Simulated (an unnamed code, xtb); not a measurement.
# Isomers of C3H6BNO in order of energy

3 gas-phase structures of C3H6BNO, from a drawn sample of its isomers (lower ones may exist). Each was relaxed with GFN2-xTB; where two conformers were screened, the lower at r2SCAN-D4/def2-SVP is listed:

A. `NB(O)C1C=C1`, a singlet
B. `COB(C)C#N`, a singlet
C. a singlet given by its coordinates

C (Å):

```xyz
12

C     0.6581    0.4212   -1.1178
C    -0.3749   -0.2949    4.8197
C    -0.3984   -0.1941    3.5262
B    -0.5097   -0.0085    0.9562
N    -0.4265   -0.1042    2.3341
O     0.6129    0.2987    0.2761
H     0.9751    1.4363   -1.3743
H     1.3936   -0.2869   -1.5107
H    -0.3138    0.2219   -1.5799
H    -1.5567   -0.2010    0.4440
H     0.5334   -0.1360    5.3686
H    -1.2619   -0.5403    5.3717
```

Close contacts (Å): C1–O6 1.40, C2–C3 1.30, C3–N5 1.20, B4–N5 1.38, B4–O6 1.35, C1–H7 1.09, C1–H8 1.09, C1–H9 1.09, C2–H11 1.07, C2–H12 1.07, B4–H10 1.18.

**Question.** Estimate their order in r2SCAN-D4/def2-SVP energy at these geometries, lowest first.

**Answer.** Calculated order at r2SCAN-D4/def2-SVP: B (0.0), C (13.4), A (18.3) kcal/mol.

Energies above the lowest of each column, in kcal/mol; the last columns are at PBE0-D3(BJ)/def2-SVP geometries:

```
structure  GFN2-xTB  HF/STO-3G  r2SCAN-D4/def2-SVP  PBE0-D3(BJ)/def2-SVP  CCSD(T)/def2-SVP + ΔMP2/def2-TZVPP
        B      15.3        0.0                 0.0                   0.0                                 0.0
        C       0.0       46.4                13.4                  14.1                                24.2
        A      34.1       64.4                18.3                  16.1                                22.8
```

CCSD(T)/def2-SVP + ΔMP2/def2-TZVPP puts B lowest; GFN2-xTB picks C. CCSD(T)/def2-SVP + ΔMP2/def2-TZVPP orders those it was run on as B (0.0), A (22.8), C (24.2) kcal/mol. Flexible structures stand in one conformer each, not always the lowest. The ΔMP2 step shifts differences by up to 3.1 kcal/mol, which makes them less sure. ΔMP2 is the change of the MP2 energy from the smaller to the larger basis.

Programs: unnamed code, xtb 6.7.1.

Wall times with 12 atoms in the input: unnamed code (15 runs), 0.22 to 24 s each. They ran on 2 threads of Intel Xeon at 2.7 GHz. The times give a sense of scale. The hosts were shared, and the unnamed code was a development build.
